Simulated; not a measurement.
All-electron atom: Lv I in [Rn] 5f14 6d10 7s2 7p3 7d1 (a chosen configuration; the ground configuration is not known).

All-electron calculation, Dirac Kohn-Sham, BLYP, spin-unpolarised, spherical densities, point nucleus; open shells fill j = l - 1/2 first. Program: a radial shooting solver on a logarithmic mesh with Libxc functionals.

Energy parts (hartree):
part                        energy
total                  -52517.6619
kinetic                 81613.2637
electron-nucleus      -151721.8899
Hartree                 18355.8689
exchange-correlation     -764.9046

Orbitals (lengths in bohr, moments of r in powers of bohr; <r^-3> diverges for s and p1/2; r(max) is where P^2 peaks):
[
 {"orbital": "1s1/2", "occ.": "2", "eigenvalue (hartree)": "-7849.735", "<1/r>": "215.8", "r(max)": "0.004630", "<r^-3>": "-"},
 {"orbital": "2s1/2", "occ.": "2", "eigenvalue (hartree)": "-1626.108", "<1/r>": "58.54", "r(max)": "0.03182", "<r^-3>": "-"},
 {"orbital": "2p1/2", "occ.": "2", "eigenvalue (hartree)": "-1574.550", "<1/r>": "57.90", "r(max)": "0.02022", "<r^-3>": "-"},
 {"orbital": "2p3/2", "occ.": "4", "eigenvalue (hartree)": "-1080.150", "<1/r>": "30.00", "r(max)": "0.03315", "<r^-3>": "85060"},
 {"orbital": "3s1/2", "occ.": "2", "eigenvalue (hartree)": "-439.1444", "<1/r>": "19.98", "r(max)": "0.09267", "<r^-3>": "-"},
 {"orbital": "3p1/2", "occ.": "2", "eigenvalue (hartree)": "-416.8621", "<1/r>": "19.71", "r(max)": "0.08424", "<r^-3>": "-"},
 {"orbital": "3p3/2", "occ.": "4", "eigenvalue (hartree)": "-296.3701", "<1/r>": "12.28", "r(max)": "0.1092", "<r^-3>": "23540"},
 {"orbital": "3d3/2", "occ.": "4", "eigenvalue (hartree)": "-266.6363", "<1/r>": "12.18", "r(max)": "0.08222", "<r^-3>": "4276"},
 {"orbital": "3d5/2", "occ.": "6", "eigenvalue (hartree)": "-247.3062", "<1/r>": "11.21", "r(max)": "0.08810", "<r^-3>": "2749"},
 {"orbital": "4s1/2", "occ.": "2", "eigenvalue (hartree)": "-127.9888", "<1/r>": "8.352", "r(max)": "0.2060", "<r^-3>": "-"},
 {"orbital": "4p1/2", "occ.": "2", "eigenvalue (hartree)": "-117.5583", "<1/r>": "8.176", "r(max)": "0.2008", "<r^-3>": "-"},
 {"orbital": "4p3/2", "occ.": "4", "eigenvalue (hartree)": "-82.80641", "<1/r>": "5.669", "r(max)": "0.2461", "<r^-3>": "7021"},
 {"orbital": "4d3/2", "occ.": "4", "eigenvalue (hartree)": "-68.22217", "<1/r>": "5.502", "r(max)": "0.2321", "<r^-3>": "1256"},
 {"orbital": "4d5/2", "occ.": "6", "eigenvalue (hartree)": "-62.91853", "<1/r>": "5.152", "r(max)": "0.2432", "<r^-3>": "776.2"},
 {"orbital": "4f5/2", "occ.": "6", "eigenvalue (hartree)": "-43.83342", "<1/r>": "4.944", "r(max)": "0.1977", "<r^-3>": "213.7"},
 {"orbital": "4f7/2", "occ.": "8", "eigenvalue (hartree)": "-42.25475", "<1/r>": "4.814", "r(max)": "0.2024", "<r^-3>": "191.9"},
 {"orbital": "5s1/2", "occ.": "2", "eigenvalue (hartree)": "-34.71254", "<1/r>": "3.833", "r(max)": "0.4089", "<r^-3>": "-"},
 {"orbital": "5p1/2", "occ.": "2", "eigenvalue (hartree)": "-30.08859", "<1/r>": "3.695", "r(max)": "0.4128", "<r^-3>": "-"},
 {"orbital": "5p3/2", "occ.": "4", "eigenvalue (hartree)": "-19.86987", "<1/r>": "2.729", "r(max)": "0.4964", "<r^-3>": "2059"},
 {"orbital": "5d3/2", "occ.": "4", "eigenvalue (hartree)": "-13.62164", "<1/r>": "2.531", "r(max)": "0.5099", "<r^-3>": "337.3"},
 {"orbital": "5d5/2", "occ.": "6", "eigenvalue (hartree)": "-12.23416", "<1/r>": "2.386", "r(max)": "0.5324", "<r^-3>": "203.9"},
 {"orbital": "5f5/2", "occ.": "6", "eigenvalue (hartree)": "-4.77592", "<1/r>": "2.043", "r(max)": "0.5622", "<r^-3>": "43.71"},
 {"orbital": "5f7/2", "occ.": "8", "eigenvalue (hartree)": "-4.46306", "<1/r>": "1.990", "r(max)": "0.5740", "<r^-3>": "38.63"},
 {"orbital": "6s1/2", "occ.": "2", "eigenvalue (hartree)": "-7.12584", "<1/r>": "1.729", "r(max)": "0.7977", "<r^-3>": "-"},
 {"orbital": "6p1/2", "occ.": "2", "eigenvalue (hartree)": "-5.40224", "<1/r>": "1.606", "r(max)": "0.8342", "<r^-3>": "-"},
 {"orbital": "6p3/2", "occ.": "4", "eigenvalue (hartree)": "-3.06898", "<1/r>": "1.196", "r(max)": "1.024", "<r^-3>": "441.6"},
 {"orbital": "6d3/2", "occ.": "4", "eigenvalue (hartree)": "-1.14820", "<1/r>": "0.9574", "r(max)": "1.183", "<r^-3>": "51.36"},
 {"orbital": "6d5/2", "occ.": "6", "eigenvalue (hartree)": "-0.94455", "<1/r>": "0.8893", "r(max)": "1.251", "<r^-3>": "29.20"},
 {"orbital": "7s1/2", "occ.": "2", "eigenvalue (hartree)": "-0.87869", "<1/r>": "0.6739", "r(max)": "1.735", "<r^-3>": "-"},
 {"orbital": "7p1/2", "occ.": "2", "eigenvalue (hartree)": "-0.47468", "<1/r>": "0.5594", "r(max)": "1.978", "<r^-3>": "-"},
 {"orbital": "7p3/2", "occ.": "1", "eigenvalue (hartree)": "-0.22630", "<1/r>": "0.3887", "r(max)": "2.675", "<r^-3>": "39.37"},
 {"orbital": "7d3/2", "occ.": "1", "eigenvalue (hartree)": "-0.02032", "<1/r>": "0.1497", "r(max)": "6.362", "<r^-3>": "0.5729"},
 {"orbital": "7d5/2", "occ.": "0", "eigenvalue (hartree)": "-0.01815", "<1/r>": "0.1376", "r(max)": "7.098", "<r^-3>": "0.3045"}
]

The highest occupied level is 7d3/2 at -0.553 eV. The density falls to 0.001 e/bohr^3 at r = 4.65 bohr.

The calculation behind this took 0.28 s on one thread of Arm Neoverse V2. The host was shared with other jobs, which can slow a run.
